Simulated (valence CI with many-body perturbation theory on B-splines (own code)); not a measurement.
The numbers below are computed, except where a source is named.
# Pa LXIX in three bases

Method: configuration interaction combined with many-body perturbation theory (CI+MBPT): five valence electrons over a frozen Dirac-Fock core [Ar], a basis of 7 s, 7 p, 8 d, 6 f, 4 g, 1 h functions for each j, with the one-electron correlation potential Σ1 (screened to all orders), the two-electron term Σ2, the three-electron term Σ3, Breit, model QED; selected single and double excitations, second order for the rest, scaled by the run's own slope (own B-spline code, finite nucleus).

The last digits are not significant, and no measured levels were compared; by estimate large intervals hold to a few tenths of a per cent, small ones and those within an open d or f shell to about a per cent. The list stops below the first excitations out of the core. Only levels of the ground parity were solved; by the run's estimate the other parity begins above the list, which can be wrong where configurations are misplaced.

The reference run has the lowest level (3d3/2^4 3d5/2) J=5/2 and an ionisation energy of 8035.15 eV. Its largest variational space holds 19999 state functions.

Levels are named by their leading jj configuration (3d3/2^4 stands for four electrons in 3d with j = 3/2), which in mixed levels can hold well under half, so a name can repeat and another be missing. Letters in brackets count levels of one name in rising energy.

Changed runs:
A. basis 6 s, 6 p, 5 d, 5 f, 1 g
B. basis 5 s, 5 p, 4 d, 4 f

Excitation energies of the reference run in cm⁻¹, and shifts in cm⁻¹:

```tsv
Level	Reference	A	B
(3d3/2^3 3d5/2^2) J=5/2 [a]	1395320	-278	-622
(3d3/2^3 3d5/2^2) J=7/2 [a]	1506270	-92	+136
(3d3/2^3 3d5/2^2) J=11/2	1509310	+27	+212
(3d3/2^3 3d5/2^2) J=3/2 [a]	1534680	-124	+57
(3d3/2^3 3d5/2^2) J=9/2	1579310	-4.3	+616
(3d3/2^3 3d5/2^2) J=5/2 [b]	1627740	+25	+941
(3d3/2^3 3d5/2^2) J=7/2 [b]	1669470	+58	+992
(3d3/2^3 3d5/2^2) J=1/2	1688180	-11	+1013
(3d3/2^3 3d5/2^2) J=3/2 [b]	1880870	+171	+1562
Ionisation energy (eV)	8035.15	-0.10	-0.21
```

Timing: 3 timed runs behind this took 28 to 57 s of wall time each, on one thread of Arm Neoverse N1. The hosts were shared with other jobs.
